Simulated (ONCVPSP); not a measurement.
**Building the ONCV potential for terbium (PBE, scalar-relativistic).**

ONCVPSP 4.0.1 input, shortened (lines: element, Z, core and valence counts, functional; n l f; lmax; l rc ep ncon nbas qcut; lloc lpopt rc5 dvloc0; l nproj debl; icmod fcfact rcfact), PBE, scalar-relativistic:

```
  Tb 65.00   10    4        4      upf
    1    0    2.00
    2    0    2.00
    2    1    6.00
    3    0    2.00
    3    1    6.00
    3    2   10.00
    4    0    2.00
    4    1    6.00
    4    2   10.00
    4    3    8.00
    5    0    2.00
    5    1    6.00
    5    2    1.00
    6    0    2.00
    3
    0    2.45    0.00    4    8    5.80
    1    1.90    0.00    4    7    7.40
    2    2.75    0.00    4    8    6.50
    3    2.50    0.06    4    8    4.60
    4    5    1.55    0.00
    0    2    3.90
    1    1    1.60
    2    2    2.40
    3    2    1.20
    0    0.00    0.00
```

All-electron outer shells of the reference configuration (PBE, scalar-relativistic, ld1.x):

```
shell  level (eV)  outermost node (bohr)  outermost maximum (bohr)
   5s      -51.27                   0.64                      1.18
   5p      -27.89                   0.69                      1.33
   4f       -8.97                      –                      0.55
   6s       -4.19                   1.57                      3.32
   5d       -2.42                   0.77                      1.94
```

Results:

- Cutoffs needed: 18 Ha and 21 Ha (the cutoffs (Ha) at which the residual kinetic energy of the hardest occupied pseudo-wave falls to 1 and 0.1 mHa per electron) The cutoffs count occupied waves only; projector 2 of the f channel, the hardest unoccupied one, needs 56 Ha at the loose tolerance.
- Ghost test: no bound ghost flagged; GHOST(+) flagged for f at 5.2 eV, s at 91.4 eV, f at 340.6 eV
- Configuration tests: 1 of 4 tests not solved or not reliable

Generation and tests took about 4.8 s on one core of a shared server CPU.
